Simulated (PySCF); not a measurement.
Geometries of 3 isomers of C5H8Se, from PySCF 2.14.0, PBE0-D3(BJ)/def2-SVP geometry optimisation, gas phase. One conformer each, no zero-point energy, no frequencies.

Task: Which is lowest in electronic energy at this level?
A.
```xyz
14
angstrom
C      1.364   -0.662    0.051
C      1.705    0.509   -0.499
Se     0.560    1.971   -0.841
C     -1.018    1.225    0.038
C     -1.140   -0.274   -0.177
C     -0.015   -1.075    0.470
H      2.165   -1.393    0.209
H      2.740    0.706   -0.794
H     -0.963    1.474    1.109
H     -1.873    1.765   -0.393
H     -2.106   -0.611    0.235
H     -1.168   -0.483   -1.259
H     -0.098   -1.011    1.572
H     -0.154   -2.143    0.236
```
B.
```xyz
14
angstrom
C     -3.234   -0.047    0.146
C     -1.955    0.292   -0.083
C     -0.822   -0.592    0.107
C      0.451   -0.223   -0.131
Se     1.948   -1.338    0.101
C      3.309   -0.062   -0.434
H     -4.049    0.662   -0.015
H     -3.503   -1.047    0.501
H     -1.727    1.304   -0.438
H     -1.040   -1.606    0.463
H      0.676    0.789   -0.486
H      3.159    0.250   -1.475
H      3.307    0.809    0.235
H      4.275   -0.577   -0.349
```
C.
```xyz
14
angstrom
C      1.815   -1.337    1.503
C      1.428   -0.865    0.456
C      0.937   -0.286   -0.788
C     -0.473    0.313   -0.684
C     -0.565    1.441    0.328
Se    -1.833   -1.077   -0.381
H      2.172   -1.763    2.422
H      0.953   -1.056   -1.576
H      1.633    0.511   -1.107
H     -0.740    0.687   -1.685
H     -1.579    1.862    0.359
H     -0.312    1.082    1.337
H      0.141    2.248    0.069
H     -1.197   -1.573    0.850
```

Result: A. That is `C1=C[Se]CCC1`, 23.5 kcal/mol below the next.

| SMILES | atoms numbered as above | E (Eh) | relative (kcal/mol) | relative (kJ/mol) | dipole (D) |
| --- | --- | --- | --- | --- | --- |
| C1=C[Se]CCC1 | [CH:1]1=[CH:2][Se:3][CH2:4][CH2:5][CH2:6]1 | -2595.94196 | 0.0 | 0.0 | 1.61 |
| C=C/C=C/[Se]C | [CH2:1]=[CH:2]/[CH:3]=[CH:4]/[Se:5][CH3:6] | -2595.90447 | 23.5 | 98.4 | 1.63 |
| C#CC[C@H](C)[SeH] | [CH:1]#[C:2][CH2:3][C@H:4]([CH3:5])[SeH:6] | -2595.88001 | 38.9 | 162.7 | 1.42 |

As drawn, the lowest has a C=C bond outside aromatic rings, which the highest lacks; the highest has a C≡C bond, which the lowest lacks.

Time and hardware: 3 timed runs behind this (PBE0-D3(BJ)/def2-SVP geometry optimisation; inputs of 14 atoms) took 39 s to 2 min of wall time each, on one thread of Arm Neoverse V1 or Arm Neoverse V2 (where recorded). Some hosts were shared, so the times are rough.
